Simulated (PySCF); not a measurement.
Species: CH10BNOSi2.
Atom-mapped SMILES: `[CH3:1][O:2][BH:3][N:4]([SiH3:5])[SiH3:6]` (hydrogens: H7, H8, H9 on C1; H10 on B3; H11, H12, H13 on Si5; H14, H15, H16 on Si6)

Structure used (PBE0-D3(BJ)/def2-SVP), in Å, numbered top down from 1:
```xyz
16
CH10BNOSi2 angstrom
C      2.7833    0.2109    0.6412
O      1.3838    0.1567    0.6459
B      0.6343   -0.0726   -0.4637
N     -0.7806   -0.0896   -0.2926
Si    -1.8865   -0.3619   -1.6297
Si    -1.3859    0.2042    1.3444
H      3.1871   -0.5548    1.3222
H      3.1949    0.0403   -0.3675
H      3.1182    1.1979    0.9974
H      1.1614   -0.2522   -1.5420
H     -2.7396   -1.5620   -1.3733
H     -1.0906   -0.5738   -2.8721
H     -2.7931    0.8125   -1.8132
H     -2.8772    0.1369    1.2483
H     -0.9188   -0.8388    2.3016
H     -0.9986    1.5552    1.8421
```

Theory: core-valence-separated Tamm–Dancoff BHandHLYP/aug-pcX-1 (pcseg-1 on H, def2-SVPD on Si) in PySCF, non-relativistic, gas phase, PBE0-D3(BJ)/def2-SVP geometry.

Computed nitrogen K-edge spectrum, Gaussian lines of 0.6 eV full width, highest printed point 100; it ends one width below the last computed root. No shift to experiment was applied.

```csv
photon energy (eV),absorption
398.1,0
398.2,1
398.3,4
398.4,9
398.5,18
398.6,31
398.7,46
398.8,60
398.9,67
399.0,67
399.1,60
399.2,50
399.3,39
399.4,30
399.5,21
399.6,15
399.7,13
399.8,17
399.9,29
400.0,48
400.1,70
400.2,90
400.3,100
400.4,96
400.5,82
400.6,64
```

Question: Where are the maxima, and which lines make them up?

Answer: 2 maxima:
- 398.9 eV: N4 (nitrogen bridging silicon atoms), 398.90 eV, f = 0.020, 90 % of the height at the exact maximum
- 400.3 eV: N4 (nitrogen bridging silicon atoms), 400.31 eV, f = 0.031, 96 % of the height at the exact maximum

Further lines of some strength in the range: N4, 399.33 eV, f = 0.007.

Roots within 0.03 eV on the same or equivalent atoms count as one line; shares under 12 % aren't listed.

Vibrational structure and lifetime widths aren't in the curve. The ionisation threshold wasn't computed; near and above it a finite basis only mimics Rydberg series and continuum.

One conformer stands for the species.

The PySCF run behind this (16 atoms in its input) took 28 s (wall time) on one thread of AMD EPYC 7R43, with a peak memory of 0.89 GiB. The host was shared with other jobs.
